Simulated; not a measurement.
The aim was a calculation of C$_{6}$H$_{13}$O (SMILES CC(C)CC(C)[O]), doublet, geometry from GFN2-xTB with CCSD/STO-3G.

Input for the program:
Input:
```yaml
crystal:
  periodic: [false, false, false]
  atoms:
    - {symbol: C, position_ang: [-1.67610598, 0.98541659, -1.07040509]}
    - {symbol: C, position_ang: [-1.19070844, 0.71785795, 0.35173221]}
    - {symbol: C, position_ang: [-1.64890645, -0.63895506, 0.84741891]}
    - {symbol: C, position_ang: [0.33059546, 0.81199669, 0.48172225]}
    - {symbol: C, position_ang: [1.04816037, -0.27968169, -0.38376050]}
    - {symbol: C, position_ang: [2.55492856, -0.18368728, -0.04124539]}
    - {symbol: O, position_ang: [0.58476204, -1.50640383, -0.12987006]}
    - {symbol: H, position_ang: [-1.39088231, 0.16853571, -1.72753895]}
    - {symbol: H, position_ang: [-1.25187872, 1.90963993, -1.45674060]}
    - {symbol: H, position_ang: [-2.76022408, 1.07265897, -1.08726425]}
    - {symbol: H, position_ang: [-1.60183563, 1.49960876, 1.00765375]}
    - {symbol: H, position_ang: [-0.88404274, -1.35882879, 0.43982627]}
    - {symbol: H, position_ang: [-2.62803776, -0.92343085, 0.47487330]}
    - {symbol: H, position_ang: [-1.61580379, -0.72052539, 1.93051665]}
    - {symbol: H, position_ang: [0.61205366, 0.64805623, 1.52316519]}
    - {symbol: H, position_ang: [0.69218613, 1.79035404, 0.16454190]}
    - {symbol: H, position_ang: [0.91194761, 0.00086050, -1.44913813]}
    - {symbol: H, position_ang: [2.91622846, 0.82492410, -0.22094263]}
    - {symbol: H, position_ang: [2.71640406, -0.45534520, 0.99846037]}
    - {symbol: H, position_ang: [3.09800753, -0.88296059, -0.67122699]}
basis:
  gaussian:
    orbitals: STO-3G
magnetization: {spin_polarized: true, initial_magnetization: 1}
correlation: {method: ccsd, frozen_orbitals: {"C": 0}}
```

Output, abridged:

```
Functional definition: HF
Error: "frozen_orbitals" has no count for O
```

**Question.** Find the mistake and give the fix.

**Answer.** frozen_orbitals names only one element. The program stops before any SCF cycle: `Error: "frozen_orbitals" has no count for O`. Mend: name every element, or drop it.
```diff
 magnetization: {spin_polarized: true, initial_magnetization: 1}
-correlation: {method: ccsd, frozen_orbitals: {"C": 0}}
+correlation: {method: ccsd}
```
Dropping the key gives the default frozen core (7 orbitals, the 1s of each C and of O), so the carbon cores are no longer correlated as `"C": 0` asked. The mended run converges to -306.26338 Eh.
